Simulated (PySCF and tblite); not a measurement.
The numbers below are computed, except where a source is named.
4 regioisomers of C₅H₈F₄:

```json
{"isomer": "A", "SMILES": "[CH3:1][CH2:2][C:3]([F:4])([F:5])[CH2:6][CH:7]([F:8])[F:9]"}
{"isomer": "B", "SMILES": "[CH3:1][C:2]([F:3])([F:4])[CH2:5][C:6]([CH3:7])([F:8])[F:9]"}
{"isomer": "C", "SMILES": "[CH3:1][C:2]([F:3])([F:4])[CH2:5][CH2:6][CH:7]([F:8])[F:9]"}
{"isomer": "D", "SMILES": "[CH3:1][CH2:2][C:3]([F:4])([F:5])[C:6]([CH3:7])([F:8])[F:9]"}
```

Protocol: conformer search, at most 7 conformers an isomer, GFN2-xTB geometries, energies PBE0/pcSseg-1 (D3(BJ) added where defined), weights at 298.15 K with GFN2-xTB thermal terms. Programs: PySCF with density fitting and tblite.

(1) Rank the isomers by free energy at 298.15 K.

The cap on conformers cut off some of the population, so the set may be incomplete.

## Answers

(1) 
| isomer | ΔG (kcal/mol) | ΔE, lowest conformer | conformers | largest weight % | rms dipole (D) |
| --- | --- | --- | --- | --- | --- |
| B | 0.0 | 0.0 | 2 | 81 | 1.31 |
| C | 2.9 | 3.2 | 7 | 37 | 2.30 |
| D | 3.4 | 3.4 | 2 | 71 | 0.18 |
| A | 5.7 | 5.7 | 7 | 41 | 1.62 |

The run behind this (17 atoms in its input) took 7.7 min of wall time on one thread of Arm Neoverse V2, with a peak memory of 1.3 GiB. The host was shared, so the time is rough.
